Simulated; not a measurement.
Reaction (substitution at a C–Sn bond): `C=[CH][SnH2][Cl]` + HI → `C=CI` + `[Cl][SnH3]`

Gas-phase electronic energies from the program, PBE0-D4/def2-TZVP geometries. CCSD(T)/CBS is the MP2 limit (def2-TZVPP, def2-QZVPP) plus CCSD(T) − MP2 in def2-TZVPP, frozen cores. DFT in def2-TZVPP. B3LYP here is the variant with VWN-RPA as its local correlation; programs differ in this. def2 core potentials past Kr. For I, Sn outer-core shells are correlated without core-valence functions, which leaves a few kJ/mol of doubt a bond. One conformer a species, not always the lowest.

`C=[CH][SnH2][Cl]`:

Z-matrix (Å, degrees):
```
Sn
C 1 2.113
Cl 1 2.341 2 107.2
H 1 1.703 2 114.2 3 115.5
H 1 1.704 2 110.2 3 -115.6
C 2 1.327 1 121.6 3 117.4
H 2 1.087 1 118.7 3 -62.5
H 6 1.087 2 121.7 1 179.9
H 6 1.087 2 122.5 1 -0.3
```

HI:

Z-matrix (Å, degrees):
```
I
H 1 1.610
```

`C=CI`:

```xyz
6

C    -0.585   -0.038    0.508
C     0.258    0.120   -0.494
I     2.257   -0.444   -0.420
H    -0.295   -0.479    1.454
H    -1.616    0.281    0.396
H    -0.019    0.559   -1.444
```

`[Cl][SnH3]`:

Cartesian coordinates in Å:
```
Cl 1.688 -1.251 0.452
Sn -0.145 0.108 -0.039
H -1.364 -0.332 1.062
H -0.564 -0.233 -1.651
H 0.385 1.708 0.176
```

```csv
level,ΔE (kJ/mol)
r2SCAN-D4,26.4
PBE0-D4,27.6
B3LYP-D4,27.9
revPBE,22.1
BHLYP,29.5
LC-ωPBE,30.1
CCSD(T)/def2-SVP,37.2
MP2/def2-TZVPP,32.4
```

Question: What does CCSD(T)/CBS give? (An estimate is asked.)

Answer: Computed: +33.2 kJ/mol. The listed levels differ from it by -6.8, -5.6, -5.3, -11.1, -3.7, -3.1, 4.0, -0.8 kJ/mol.

Largest T1 diagnostic among the species: 0.012.

From BLYP to BHLYP (50 % exact exchange), in def2-TZVPP and without D4, ΔE moves by +6.7 kJ/mol. Leaving LDA and LC-ωPBE aside and taking each functional with its dispersion term where it has one, the values, not all of them listed here, spread over 9.4 kJ/mol, from B97M-V to BHLYP-D4.

CCSD(T)/CBS has its own doubt, a few kJ/mol and more with outer-core shells, so smaller differences from it don't rank the levels.

Wall times of runs on species here (2 to 9 atoms): CCSD(T)/def2-SVP single point (4 runs), 0.35 to 3.1 s each; BHLYP-D4/def2-TZVPP single point (4 runs), 0.35 to 1.8 s each; B3LYP-D4/def2-TZVPP single point (4 runs), 0.4 to 2.6 s each; B97M-V/def2-TZVPP single point (4 runs), 0.9 to 4.1 s each; PBE0-D4/def2-TZVP relaxation (4 runs), 2 to 43 s each; PBE0-D4/def2-TZVP vibrational analysis (4 runs), 3.6 to 77 s each. They ran on 2 to 4 threads of Arm Neoverse V1 or Intel Xeon Platinum 8488C (where recorded). Some hosts were shared with other jobs. The program was a development build.
